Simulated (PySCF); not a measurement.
**Cf⁵⁴⁺: ionisation energy**

Cf⁵⁴⁺ [Kr] 4d8 [4d3/2^4 4d5/2^4, M_J = 4] → Cf⁵⁵⁺ [Kr] 4d7 [4d3/2^4 4d5/2^3, M_J = 9/2], as a difference of total energies. Calculation: PySCF 2.14, in an even-tempered Gaussian basis (16 s from 8.6 bohr⁻², ratio 2.8; 14 p from 11 bohr⁻², ratio 2.8; 9 d from 11 bohr⁻², ratio 2.8; 3 f from 47 bohr⁻², ratio 3); the two-component X2C-1e Hamiltonian. Correlated levels: [Ar] 3d10 frozen; the 90 highest virtual spinors dropped. "Screened" scales the spin-orbit matrix elements by Boettger's factors to mimic the two-electron term; Breit and QED terms are absent.

| method | ionisation energy (eV) |
| --- | --- |
| GHF (spin-free) | 3371.0 |
| GMP2 (spin-free) | 3371.4 |
| GHF (screened spin-orbit) | 3339.0 |
| GMP2 (screened spin-orbit) | 3339.3 |

Breit and QED terms and the two-electron picture change are absent.

The spin-free rows relax to the high-spin LS determinant and lack the spin-orbit shift.

The labels give the starting determinants; with spin-orbit coupling the two ends relaxed to ⟨J²⟩ = 20.00, ⟨L²⟩ = 13.61, ⟨S²⟩ = 1.99 and ⟨J²⟩ = 24.75, ⟨L²⟩ = 16.76, ⟨S²⟩ = 2.66.

For comparison: 3340 ± 5 eV (theoretical estimate listed by NIST; NIST Atomic Spectra Database, ionization energies).
